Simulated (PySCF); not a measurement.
## Magnetisability: `C#[N]->[Fe](<-[C-]#[O+])(<-[C-]#[O+])(<-[C-]#[O+])<-[C-]#[O+]`, C$_{5}$HFeNO$_{4}$

Geometry (Å), atoms numbered from 1 in this order:
```xyz
12

Fe    0.0021    0.0029   -0.2861
N    -0.0052   -0.0163    1.5292
C    -0.0128   -0.0276    2.6809
H    -0.0168   -0.0350    3.7348
C     0.0032    0.0232   -2.0436
O     0.0015    0.0369   -3.1898
C     1.8106    0.0020   -0.3449
O     2.9509    0.0014   -0.4557
C    -0.9007    1.5699   -0.3323
O    -1.4700    2.5594   -0.4292
C    -0.8982   -1.5643   -0.3690
O    -1.4647   -2.5524   -0.4944
```

Method used: GIAO mPW1PW91/def2-SVP (def2-TZVP on Fe) magnetisability, rotational g tensor and spin-rotation constants, non-relativistic, gas phase (PySCF 2.14.0). Geometry: GFN2-xTB.

Question: What are the magnetisability and the molar susceptibility?

Answer: Isotropic -1107 × 10⁻³⁰ J/T², or -66.6 × 10⁻⁶ cm³/mol; principal values -1271, -1025, -1025 × 10⁻³⁰ J/T², anisotropy 246 × 10⁻³⁰ J/T² (root of half the summed squared differences of the principal values). The susceptibility is in cgs units.

Question: Split it along the inertial axes a, b, c into diamagnetic and paramagnetic parts about the centre of mass, with the quadrupole moment.

Answer: 
| axis | χ (10⁻⁶ cm³/mol) | diamagnetic (10⁻⁶ cm³/mol) | paramagnetic (10⁻⁶ cm³/mol) | summed x² of all electrons (Å²) | quadrupole Θ (D Å) |
| --- | --- | --- | --- | --- | --- |
| a | -76.5 | -1264.9 | 1188.3 | 189.2 | +23.15 |
| b | -61.7 | -1433.7 | 1371.9 | 149.4 | -11.60 |
| c | -61.7 | -1436.4 | 1374.7 | 148.7 | -11.55 |

Anisotropies 2χaa − χbb − χcc = -29.7 and 2χbb − χaa − χcc = +14.8 × 10⁻⁶ cm³/mol. Θ is traceless in Buckingham's convention.

Question: And the rotational g tensor?

Answer: 
| axis | rotational constant (GHz) | g | nuclear part | electronic part |
| --- | --- | --- | --- | --- |
| a | 0.9449 | -0.0237 | 0.5038 | -0.5275 |
| b | 0.8318 | -0.0187 | 0.5174 | -0.5361 |
| c | 0.8301 | -0.0187 | 0.5174 | -0.5361 |

Asymmetric top; isotopes 12C, 56Fe, 1H, 14N, 16O; no vibrational averaging.

Timing: the PySCF run behind this (12 atoms in its input) needed 93 s on one thread of Arm Neoverse N1, with a peak memory of 1.2 GiB. The host was shared with other jobs, which can slow a run.
